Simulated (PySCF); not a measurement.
Molfile (atoms numbered from 1):
```
C4H12OSi2
     RDKit          3D

 19 19  0  0  0  0  0  0  0  0999 V2000
    3.2885    0.1762    0.0106 Si  0  0  0  0  0  4  0  0  0  0  0  0
    1.6638    0.3717   -0.2256 O   0  0  0  0  0  0  0  0  0  0  0  0
    0.3378   -0.1318   -1.1033 Si  0  0  0  0  0  4  0  0  0  0  0  0
   -1.1374    0.9992   -0.7851 C   0  0  0  0  0  0  0  0  0  0  0  0
   -2.2687    0.0260   -0.4126 C   0  0  0  0  0  0  0  0  0  0  0  0
   -1.6722   -1.1506    0.3693 C   0  0  0  0  0  0  0  0  0  0  0  0
   -0.4655   -1.6953   -0.4127 C   0  0  0  0  0  0  0  0  0  0  0  0
    3.8171    1.3728    0.7256 H   0  0  0  0  0  0  0  0  0  0  0  0
    3.5522   -1.0424    0.8356 H   0  0  0  0  0  0  0  0  0  0  0  0
    3.9956    0.0293   -1.2995 H   0  0  0  0  0  0  0  0  0  0  0  0
    0.7605   -0.2537   -2.5341 H   0  0  0  0  0  0  0  0  0  0  0  0
   -1.4015    1.6714   -1.6149 H   0  0  0  0  0  0  0  0  0  0  0  0
   -0.8758    1.6384    0.0764 H   0  0  0  0  0  0  0  0  0  0  0  0
   -3.0703    0.5227    0.1581 H   0  0  0  0  0  0  0  0  0  0  0  0
   -2.7393   -0.3617   -1.3339 H   0  0  0  0  0  0  0  0  0  0  0  0
   -2.4286   -1.9284    0.5638 H   0  0  0  0  0  0  0  0  0  0  0  0
   -1.3355   -0.7894    1.3574 H   0  0  0  0  0  0  0  0  0  0  0  0
    0.2033   -2.3194    0.1993 H   0  0  0  0  0  0  0  0  0  0  0  0
   -0.8077   -2.3214   -1.2559 H   0  0  0  0  0  0  0  0  0  0  0  0
  1  2  1  0
  2  3  1  0
  3  4  1  0
  4  5  1  0
  5  6  1  0
  6  7  1  0
  7  3  1  0
  1  8  1  0
  1  9  1  0
  1 10  1  0
  3 11  1  0
  4 12  1  0
  4 13  1  0
  5 14  1  0
  5 15  1  0
  6 16  1  0
  6 17  1  0
  7 18  1  0
  7 19  1  0
M  END
```

Geometry: PBE0-D3(BJ)/def2-SVP; GIAO absolute shieldings from PySCF 2.14.0 with density-fitted response routines, gas phase, non-relativistic, averaged over equivalent atoms.

At KT2/pcSseg-1 (193 basis functions, 60 s wall time on 1 thread of an Arm Neoverse N1, shared host):
```json
{"atoms": "Si3", "σ (ppm)": "337.1"}
{"atoms": "Si1", "σ (ppm)": "398.2"}
{"atoms": "O2", "σ (ppm)": "299.4"}
{"atoms": "C5/C6", "σ (ppm)": "153.0"}
{"atoms": "C4/C7", "σ (ppm)": "166.3"}
{"atoms": "H11", "σ (ppm)": "25.69"}
{"atoms": "H8/H9/H10", "σ (ppm)": "26.01"}
{"atoms": "H14/H17", "σ (ppm)": "29.47"}
{"atoms": "H15/H16", "σ (ppm)": "29.69"}
{"atoms": "H13/H18", "σ (ppm)": "30.39"}
{"atoms": "H12/H19", "σ (ppm)": "30.47"}
```

Question: Estimate the result of repeating the calculation with PBE0/pcSseg-1.

Answer: 
```json
{"atoms": "Si3", "σ at PBE0/pcSseg-1": "329.4", "change": "-7.7"}
{"atoms": "Si1", "σ at PBE0/pcSseg-1": "391.4", "change": "-6.8"}
{"atoms": "O2", "σ at PBE0/pcSseg-1": "307.4", "change": "+8.0"}
{"atoms": "C5/C6", "σ at PBE0/pcSseg-1": "155.8", "change": "+2.8"}
{"atoms": "C4/C7", "σ at PBE0/pcSseg-1": "169.1", "change": "+2.8"}
{"atoms": "H11", "σ at PBE0/pcSseg-1": "26.02", "change": "+0.33"}
{"atoms": "H8/H9/H10", "σ at PBE0/pcSseg-1": "26.26", "change": "+0.25"}
{"atoms": "H14/H17", "σ at PBE0/pcSseg-1": "29.64", "change": "+0.17"}
{"atoms": "H15/H16", "σ at PBE0/pcSseg-1": "29.86", "change": "+0.17"}
{"atoms": "H13/H18", "σ at PBE0/pcSseg-1": "30.55", "change": "+0.16"}
{"atoms": "H12/H19", "σ at PBE0/pcSseg-1": "30.65", "change": "+0.18"}
```

The largest change is at O2 (oxygen bonded to 2 Si). Cost: 193 basis functions, 46 s wall time on 1 thread of an Arm Neoverse N1, shared host.
